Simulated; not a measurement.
Consider the ligand exchange at the Sb–N bond: `CC[NH][SbH2]` + HI → `[SbH2][I]` + `CCN`.

Isolated molecules relaxed with PBE0-D4/def2-TZVP; ΔE leaves out vibrations. CCSD(T)/CBS adds triple-zeta CCSD(T) − MP2 to the extrapolated MP2 energy (def2 sets, frozen cores). def2 core potentials past Kr. For I, Sb outer-core shells are correlated without core-valence functions, which leaves a few kJ/mol of doubt a bond. Each species was taken in one conformer, which may not be the lowest.

`CC[NH][SbH2]`:

Cartesian coordinates in Å:
```
C -1.118 0.213 1.341
C 0.060 -0.085 0.436
N -0.236 0.270 -0.941
Sb 1.135 -0.116 -2.384
H -2.009 -0.321 1.002
H -1.346 1.283 1.346
H -0.903 -0.084 2.370
H 0.281 -1.158 0.461
H 0.960 0.420 0.822
H -0.567 1.225 -1.009
H 2.555 0.139 -1.435
H 1.188 -1.786 -2.010
```

HI:

Z-matrix (Å, degrees):
```
I
H 1 1.610
```

`[SbH2][I]`:

```xyz
4

Sb   -0.075    0.270   -0.817
I    -1.647    0.296    1.407
H     1.323    0.795    0.019
H     0.399   -1.361   -0.609
```

`CCN`:

Cartesian coordinates in Å:
```
C 0.669 -0.769 0.335
C -0.373 0.337 0.415
N -0.753 0.939 -0.852
H 0.902 -1.171 1.326
H 1.600 -0.398 -0.103
H 0.314 -1.596 -0.287
H -0.011 1.137 1.069
H -1.282 -0.048 0.888
H -1.123 0.234 -1.480
H 0.059 1.335 -1.311
```

```
       species  CCSD/def2-TZVPP energy (Eh)
`CC[NH][SbH2]`                   -375.09017
            HI                   -297.72800
   `[SbH2][I]`                   -537.93488
         `CCN`                   -134.92054
```

**Question.** Work out ΔE.

**Answer.** ΔE = (-537.93488) + (-134.92054) − (-375.09017) − (-297.72800) = -0.03725 Eh = -97.8 kJ/mol. CCSD(T)/CBS gives -107.0 kJ/mol.

Largest T1 diagnostic among the species: 0.012.

The D4 term adds +5.5 kJ/mol with B3LYP and +3.3 kJ/mol with PBE0; it sums over pairs of atoms, weighted by their polarisabilities, and B3LYP, whose exchange is more repulsive, gets the larger term. From PBE to PBE0 (25 % exact exchange), in def2-TZVPP and without D4, ΔE moves by −4.2 kJ/mol. In def2-TZVPP, CCSD(T) changes the Hartree–Fock value by +27.8 kJ/mol (the triples alone add +3.0 kJ/mol) and MP2 changes it by +24.1 kJ/mol.

B3LYP here is the variant with VWN-RPA as its local correlation; programs differ in this.

Wall-clock times of runs on species here (2 to 12 atoms): PBE0-D4/def2-TZVPP single point (4 runs), 0.35 to 3.4 s each on 2 to 4 threads; PBE0-D4/def2-TZVP relaxation (4 runs), 2 to 34 s each on 2 to 4 threads; CCSD(T)/def2-TZVPP single point (4 runs), 0.8 s to 4.7 min each on 2 to 4 threads; PBE0-D4/def2-TZVP vibrational analysis (3 runs), 3.6 to 47 s each on 2 threads. The processor was Arm Neoverse V1 (where recorded). Some hosts were shared with other jobs. The program was a development build.
